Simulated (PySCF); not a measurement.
**The electron affinity along the 6p block**

Calculated with PySCF 2.14 from differences of total energies of unrestricted determinants, without spin-orbit coupling. Values in eV. The last column holds reference values (measured affinities from photodetachment; the arrow runs from anion to atom). Unmarked ones compare directly (S terms, centres of terms, or small fine structure); those marked * lie between the lowest fine-structure levels and include a spin-orbit shift.

```json
{"element": "Tl (aug-cc-pVTZ-PP with one added diffuse shell each of d, f type with ECP60MDF, ECP)", "configurations": "[Xe] 4f14 5d10 6s2 6p2 → [Xe] 4f14 5d10 6s2 6p1", "UHF": "-0.009", "LDA": "0.598", "PBE": "0.476", "PBE0": "0.414", "r2SCAN": "0.478", "CCSD (valence)": "0.281", "reference": "0.320 *"}
{"element": "Pb (aug-cc-pVTZ-PP with one added diffuse shell each of d, f type with ECP60MDF, ECP)", "configurations": "[Xe] 4f14 5d10 6s2 6p3 → [Xe] 4f14 5d10 6s2 6p2", "UHF": "0.872", "LDA": "1.478", "PBE": "1.320", "PBE0": "1.305", "r2SCAN": "1.408", "CCSD (valence)": "1.235", "reference": "0.357 *"}
{"element": "Bi (aug-cc-pVTZ-PP with one added diffuse shell each of d, f type with ECP60MDF, ECP)", "configurations": "[Xe] 4f14 5d10 6s2 6p4 → [Xe] 4f14 5d10 6s2 6p3", "UHF": "-0.192", "LDA": "1.123", "PBE": "0.879", "PBE0": "0.791", "r2SCAN": "0.785", "CCSD (valence)": "0.596", "reference": "0.942 *"}
{"element": "Po (aug-cc-pVTZ-PP with one added diffuse shell each of d, f type with ECP60MDF, ECP)", "configurations": "[Xe] 4f14 5d10 6s2 6p5 → [Xe] 4f14 5d10 6s2 6p4", "UHF": "0.916", "LDA": "2.211", "PBE": "1.950", "PBE0": "1.891", "r2SCAN": "1.868", "CCSD (valence)": "1.710", "reference": "n/a"}
{"element": "At (aug-cc-pVTZ-PP with one added diffuse shell each of d, f type with ECP60MDF, ECP)", "configurations": "[Rn] → [Xe] 4f14 5d10 6s2 6p5", "UHF": "2.124", "LDA": "3.337", "PBE": "3.067", "PBE0": "3.050", "r2SCAN": "3.053", "CCSD (valence)": "2.894", "reference": "2.416 *"}
```

The highest occupied level of the anion is positive for Tl⁻ at LDA, PBE, PBE0, r2SCAN; Pb⁻ at LDA, PBE, PBE0, r2SCAN; Bi⁻ at LDA, PBE, PBE0, r2SCAN; Po⁻ at LDA, PBE, r2SCAN, so there the basis helps to hold the electron.

For Tl, Pb, Bi, Po a determinant mixes LS terms or the coupling is close to jj, so these rows are model values.

"Valence" correlates the outer s and p shells and, in groups 3 to 12 and the f block, the outer d or f shell, open or full, or the next shell where the ion has no valence electron left; the wider scheme adds the next inner shell.
